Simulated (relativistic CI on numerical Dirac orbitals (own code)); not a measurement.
**Hs80+: sensitivity of the levels to the model**

Base calculation: Dirac-Coulomb-Breit CI, orbitals from a KLI potential per configuration, QED by a radiative potential, unscaled Slater integrals.

CI space (outside the closed core [Ne]): 3s²3p⁶3d¹⁰, 3s²3p⁶3d⁹4s, 3s²3p⁶3d⁹4p, 3s²3p⁶3d⁹4d, 3s²3p⁵3d¹⁰4s, 3s²3p⁶3d⁹4f, 3s²3p⁶3d⁸4s², 3s²3p⁵3d¹⁰4p, 3s²3p⁶3d⁸4s4p, 3s²3p⁶3d⁸4s4d, 3s²3p⁵3d¹⁰4d, 3s²3p⁶3d⁹5s, 3s²3p⁶3d⁸4p², 3s²3p⁵3d⁹4s², 3s²3p⁵3d¹⁰4f, 3s²3p⁶3d⁹5p, 3s²3p⁶3d⁸4p4d, 3s3p⁶3d¹⁰4s, 3s²3p⁶3d⁹5d, 3s²3p⁵3d⁹4s4p, 3s²3p⁶3d⁹5f, 3s²3p⁶3d⁹5g, 3s²3p⁶3d⁸4d², 3s²3p⁵3d⁹4s4d, 3s²3p⁵3d⁹4p², 3s3p⁶3d¹⁰4p, 3s²3p⁴3d¹⁰4s², 3s²3p⁶3d⁹6s, 3s3p⁶3d⁹4s², 3s²3p⁵3d¹⁰5s, 3s²3p⁶3d⁹6p, 3s²3p⁵3d⁹4p4d, 3s²3p⁶3d⁹6d, 3s3p⁶3d¹⁰4d, 3s²3p⁴3d¹⁰4s4p, 3s²3p⁵3d¹⁰5p. Levels of other configurations are missing.

Variants: (1) QED terms removed; (2) non-relativistic limit. Shifts of the energy above 3s²3p⁶3d¹⁰ ¹S0, in eV, for the lowest level and the first level of each name with at least 55 % of one term (blank where a level changes its place among those of its configuration and J or its character, or is not in the variant):

```csv
Level,Base,Δ(1),Δ(2)
3s²3p⁶3d¹⁰ ¹S0,0.00,0.00,0.00
3s²3p⁶3d⁹4s ³D3,3718.17,-7.40,+1109.97
3s²3p⁶3d⁹4s ¹D2,3721.88,-7.40,
3s²3p⁶3d⁹4s ³D1,4119.78,-8.21,+708.36
3s²3p⁶3d⁹4s ³D2,4121.68,-8.21,
3s²3p⁶3d⁹4p ³F°2,4312.41,-2.67,+656.57
3s²3p⁶3d⁹4p ³F°4,4712.60,-1.75,+256.38
3s²3p⁶3d⁹4p ³D°3,4721.62,-1.75,
3s²3p⁵3d¹⁰4s ³P°2,4774.04,-3.27,+640.90
3s²3p⁵3d¹⁰4s ¹P°1,4781.39,-3.26,
3s²3p⁶3d⁹4p ³P°0,5109.81,-2.55,-146.97
3s²3p⁶3d⁹4d ¹P1,5121.76,-0.26,+84.31
3s²3p⁶3d⁹4d ³G5,5124.30,-0.27,+80.86
3s²3p⁶3d⁹4d ³D3,5131.84,-0.26,+77.02
3s²3p⁶3d⁹4d ³F4,5134.95,-0.27,
3s²3p⁶3d⁹4d ³P0,5181.39,-0.28,+24.75
3s²3p⁶3d⁹4d ³G3,5377.18,-0.78,
3s²3p⁶3d⁹4f ³P°0,5379.56,0.00,+78.24
3s²3p⁶3d⁹4f ³P°1,5386.35,-0.01,+71.45
3s²3p⁶3d⁹4d ³F2,5388.01,-0.78,-172.07
3s²3p⁶3d⁹4d ¹S0,5435.32,-0.71,-131.62
3s²3p⁶3d⁹4f ³H°6,5436.15,-0.16,+32.94
```

At this charge energies of transitions that change n are usually good to better than 1 %, and those within a shell (Δn = 0) to a few per cent.

Ionisation energy from the two ground configurations alone: base 11194.1 eV. The NIST ASD value (theoretical) is 11200 eV.

LS names give the leading component of a level, which can be under half, so a name can repeat, a term be missing and a line seem to break the LS rules.

Time and hardware: 3 timed runs behind this took 1.3 to 3.8 s of wall time each, on one thread (processor not recorded).
